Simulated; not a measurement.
Cr(C6H5OMe)(CO)3 (C10H8CrO4) was relaxed with PBE-D4 (def2-SVP) in these states: charge +1 doublet, neutral quintet, neutral singlet, neutral triplet. The geometries follow in no particular order.

A:

```xyz
23

Cr    0.661    0.799    0.168
C    -1.036   -0.701    0.131
O    -1.239   -1.831    0.839
C    -0.618   -3.035    0.401
C    -1.466    0.510    0.759
C    -1.307    1.749    0.086
C    -0.734    1.809   -1.217
C    -0.246    0.609   -1.800
C    -0.401   -0.651   -1.146
H    -0.867   -3.800    1.158
H     0.486   -2.920    0.350
H    -1.007   -3.364   -0.587
H    -1.888    0.451    1.770
H    -1.617    2.677    0.589
H    -0.586    2.773   -1.719
H     0.269    0.644   -2.771
H    -0.003   -1.558   -1.617
C     1.429   -0.333    1.379
O     1.904   -1.084    2.141
C     1.190    2.218    1.193
O     1.520    3.131    1.844
C     2.267    0.914   -0.694
O     3.289    0.992   -1.258
```

B:

```xyz
23

Cr   -0.058    1.508   -0.245
C    -0.178   -1.180    0.712
O     0.404   -1.900    1.687
C     1.354   -2.892    1.317
C    -1.015   -0.095    1.173
C    -1.926    0.548    0.282
C    -1.722    0.388   -1.120
C    -0.633   -0.423   -1.546
C     0.014   -1.354   -0.658
H     1.712   -3.346    2.259
H     2.213   -2.441    0.775
H     0.893   -3.679    0.682
H    -1.086    0.060    2.258
H    -2.753    1.156    0.674
H    -2.361    0.901   -1.852
H    -0.404   -0.478   -2.620
H     0.711   -2.096   -1.066
C     1.723    1.361    0.296
O     2.836    1.318    0.649
C    -0.596    3.236    0.245
O    -0.883    4.331    0.525
C     0.647    2.299   -1.732
O     1.109    2.779   -2.696
```

C:

```
atom   x (Å)   y (Å)   z (Å)
 Cr1   1.271  -1.607   0.114
  C2  -0.879   1.099  -0.308
  O3  -0.714   2.419  -0.555
  C4  -0.293   3.260   0.506
  C5  -1.213   0.298  -1.431
  C6  -1.350  -1.082  -1.289
  C7  -1.211  -1.706  -0.020
  C8  -0.903  -0.902   1.105
  C9  -0.713   0.497   0.955
 H10  -0.188   4.274   0.078
 H11   0.688   2.936   0.919
 H12  -1.040   3.292   1.331
 H13  -1.318   0.790  -2.408
 H14  -1.587  -1.697  -2.170
 H15  -1.433  -2.776   0.103
 H16  -0.885  -1.342   2.112
 H17  -0.453   1.094   1.838
 C18   2.208  -0.301  -0.943
 O19   2.872   0.430  -1.561
 C20   1.309  -3.101  -1.132
 O21   1.326  -3.940  -1.940
 C22   2.027  -1.150   1.841
 O23   2.478  -0.785   2.853
```

D:

Cartesian coordinates in Å:
```
Cr 0.940 0.556 0.485
C -0.645 -0.864 -0.595
O -1.141 -0.889 -1.819
C -2.365 -0.195 -2.128
C 0.638 -1.480 -0.417
C 1.194 -1.615 0.886
C 0.538 -1.054 2.011
C -0.622 -0.268 1.807
C -1.203 -0.141 0.505
H -2.569 -0.414 -3.190
H -2.235 0.899 -1.993
H -3.199 -0.570 -1.502
H 1.134 -1.916 -1.296
H 2.144 -2.155 1.012
H 0.984 -1.135 3.013
H -1.100 0.244 2.656
H -2.112 0.462 0.380
C 0.899 1.497 -1.130
O 0.864 2.080 -2.127
C 2.803 0.686 0.295
O 3.948 0.753 0.171
C 0.650 2.243 1.253
O 0.455 3.278 1.725
```

Judge from the bond lengths which geometry belongs to which state (an estimate).

A is the neutral singlet (Cr1–C5 2.226 Å, Cr1–C2 2.265 Å, Cr1–C6 2.187 Å); B is the neutral triplet (Cr1–C5 2.344 Å, Cr1–C2 2.856 Å, Cr1–C6 2.166 Å); C is the neutral quintet (Cr1–C5 3.490 Å, Cr1–C2 3.481 Å, Cr1–C6 3.019 Å); D is the charge +1 doublet (Cr1–C5 2.248 Å, Cr1–C2 2.386 Å, Cr1–C6 2.223 Å).

The restricted singlet is unstable towards broken spin symmetry in Hartree–Fock (as tested in another run); at PBE-D4/def2-SVP this wasn't settled. At PBE0-D4/def2-SVP a singlet lies 1.97 eV below the neutral triplet. At PBE0-D4/def2-TZVP a singlet lies 2.15 eV below the neutral quintet.

Timing: 4 timed runs behind this (PBE-D4/def2-SVP relaxation; inputs of 23 atoms) needed 94 s to 9 min of wall time each, on 4 threads of Arm Neoverse N1. Launch command: `dft run in.yaml --threads 4 --pin off --events-out ev --progress --plain --max-ram 9574MiB`. The hosts were shared, and the program was a development build.
